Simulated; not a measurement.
Reactions of `C[O][Sn]([F])([F])[O]C`.

Isolated molecules relaxed with PBE0-D4/def2-TZVP; ΔE leaves out vibrations. CBS: MP2 limit from def2 TZ/QZ plus the TZ coupled-cluster correction, frozen cores. This one scheme is used for every species, atoms too. No spin–orbit coupling; open shells (•) take unrestricted orbitals. Spin–orbit coupling would lower the free atoms: a little for C, F, O; strongly for Sn. Elements past krypton have def2 core potentials. For Br, Ge, Mg, Sn outer-core shells are correlated without core-valence functions, so the limit isn't a true one: a few kJ/mol of doubt a bond, and 10 to 20 or more in all where bonds break to atoms. Scalar relativity is left out up to krypton. One conformer a species, not always the lowest.

Order these by ΔE at CCSD(T)/CBS, lowest first. (Estimate.)
A. `C[O][Sn]([F])([F])[O]C` → `[CH2]` (triplet) + `C[O][Sn]([OH])([F])[F]`
B. `C[O][Sn]([F])([F])[O]C` + `C[O][Sn]([CH3])([F])[SH]` → `C[O][Sn]([CH3])([F])[S]C` + `C[O][Sn]([OH])([F])[F]`
C. `C[O][Sn]([F])([F])[O]C` + `C=Cc1ccccc1` → `C[O][Sn]([F])([F])[c]1ccccc1` + `C=COC`
D. `C[O][Sn]([F])([F])[O]C` + `[OH][Mg][Br]` → `C[O][Mg][Br]` + `C[O][Sn]([OH])([F])[F]`
E. `C[O][Sn]([F])([F])[O]C` + `OC1NCS1` → `CC1(O)NCS1` + `C[O][Sn]([OH])([F])[F]`
F. `C[O][Sn]([F])([F])[O]C` + `N[SiH](N)Cl` → `C[O][Sn]([NH2])([F])[F]` + `CO[SiH](N)Cl`
G. `C[O][Sn]([F])([F])[O]C` → 2 C• + 2 F• + 6 H• + 2 O• + Sn•
H. `C[O][Sn]([F])([F])[O]C` + `O[B](F)[GeH3]` → `C[O][Sn]([F])([F])[GeH3]` + `COB(O)F`

H (-2.00 eV), E (-1.09 eV), B (-0.47 eV), F (-0.37 eV), D (-0.02 eV), C (+0.39 eV), A (+3.88 eV), G (+50.09 eV).

Largest T1 diagnostic: 0.015, for `C[O][Sn]([OH])([F])[F]`.

Wall-clock times of runs on species here (3 to 19 atoms): PBE0-D4/def2-TZVP relaxation (18 runs), 2.4 s to 1.9 min each on 2 to 4 threads, plus one NVIDIA H100 GPU for 9 of the runs; PBE0-D4/def2-TZVP vibrational analysis (15 runs), 1.9 s to 4.2 min each on 2 to 4 threads, plus one NVIDIA H100 GPU for 6 of the runs. They ran on AMD EPYC 7R13 or Arm Neoverse V1 (where recorded). Some hosts and some GPUs were shared with other jobs. The program was a development build.
